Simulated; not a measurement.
Species: the hassium ion Hs+. Configuration: [Rn] 5f14 6d4 7s2 7p1 (not the ground configuration). Method: Dirac Kohn-Sham, PBE, spin-unpolarised, spherical densities, point nucleus; open shells are shared between the two j in proportion to 2j + 1; computed with a radial shooting solver on a logarithmic mesh with Libxc functionals.

Radial electron density D(r) = 4 pi r^2 rho(r):

r (bohr)  D(r) (e/bohr)
0.001044          64.00
0.001226          74.85
0.001438          86.95
0.001701          100.9
0.001997          115.1
0.002343          129.8
0.00275           144.6
0.003227          158.7
0.003787          171.2
0.004479          181.5
0.005257          187.7
0.006169          189.6
0.007239          187.0
0.008495          180.6
0.01005           171.5
0.01179           163.5
0.01384           159.4
0.01624           162.1
0.01906           172.7
0.02254           190.1
0.02646           206.9
0.03105           216.6
0.03643           214.2
0.04275           200.5
0.05058           184.0
0.05935           179.1
0.06965           190.9
0.08174           210.7
0.09592           219.0
0.1126            202.8
0.1332            169.6
0.1563            149.7
0.1834            155.1
0.2152            168.4
0.2525            160.4
0.2987            123.4
0.3505            85.51
0.4114            67.60
0.4827            66.51
0.5665            65.50
0.6701            55.87
0.7864            42.72
0.9229            31.08
1.083             22.15
1.271             15.26
1.503             9.899
1.764             6.502
2.07              4.382
2.43              2.979
2.851             1.928
3.346             1.130
3.958            0.5667
4.645            0.2607
5.451            0.1065
6.396           0.03746
7.506           0.01065
8.879          0.002089
10.42         0.0003088

D(r) has 5 maxima, at r = 0.00607, 0.0326, 0.0936, 0.224, 0.515 bohr, and minima at 0.0142, 0.0575, 0.163, 0.449 bohr, inside which lie 2.20, 10.62, 30.31, 63.82 electrons.

Run time: the run behind this took 0.27 s (wall time) on one thread (processor not recorded).
